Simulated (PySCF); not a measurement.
Values are calculated unless marked as measured or tabulated.
## Si3GeH9

The system: Si3GeH9, a small molecule (built as: Si site whose three back bonds go to SiH3, SiH3, GeH3); neutral, doublet. The structure, one conformer, was relaxed in the gas phase by PBE0-D3(BJ)/def2-SVP. No frequency run checks that it is a minimum.

SMILES: [SiH3][Si]([SiH3])[GeH3]

| atom | x (Å) | y (Å) | z (Å) |
| --- | --- | --- | --- |
| Si1 | 0.087 | 0.162 | -0.542 |
| Si2 | -1.904 | -1.040 | -0.706 |
| Si3 | 1.990 | -1.115 | -0.110 |
| Ge4 | -0.066 | 2.177 | 0.707 |
| H5 | -2.270 | -1.675 | 0.600 |
| H6 | -1.758 | -2.118 | -1.732 |
| H7 | -3.011 | -0.121 | -1.114 |
| H8 | 1.923 | -1.752 | 1.244 |
| H9 | 3.202 | -0.241 | -0.163 |
| H10 | 2.120 | -2.196 | -1.135 |
| H11 | -1.285 | 2.992 | 0.236 |
| H12 | -0.225 | 1.889 | 2.215 |
| H13 | 1.208 | 3.020 | 0.508 |

EPR values by unrestricted B3LYP, IGLO-III on Si, def2-TZVP-core on Ge, pcH-1 on H (-core: s and p functions uncontracted, three tight s functions added).

Problem. Predict g and the largest hyperfine couplings. Where does the spin sit?

Solution. g = 2.0014, 2.0069, 2.0072. The spin sits on Si1 (97 %, bonded to 1 Ge + 2 Si) by Mulliken populations.
| atom | isotope | isotropic (MHz) | dipolar, principal values (MHz) |
| --- | --- | --- | --- |
| Si1 | 29Si | -277.5 | -165.2, 82.4, 82.8 |
| H12 | 1H | 72.9 | -1.6, -0.9, 2.5 |
| H5 | 1H | 67.9 | -2.2, -0.3, 2.5 |
| H8 | 1H | 67.5 | -2.2, -0.3, 2.5 |
| Si2 | 29Si | 4.3 | -2.7, 0.0, 2.7 |
| Si3 | 29Si | 4.3 | -2.7, 0.0, 2.7 |

Problem. How do the isotropic couplings move with BHandHLYP?

Solution. Si1 -277.5 to -308.5 MHz, H12 72.9 to 70.5 MHz, H5 67.9 to 65.0 MHz, H8 67.5 to 64.6 MHz.

Hyperfine couplings lack scalar relativity, which matters from Cu on.

The 2 runs behind this took 6.9 min in all, one thread each of Arm Neoverse V1 on a shared host, launched as `OMP_NUM_THREADS=1 python cluster_run.py task.json out`.
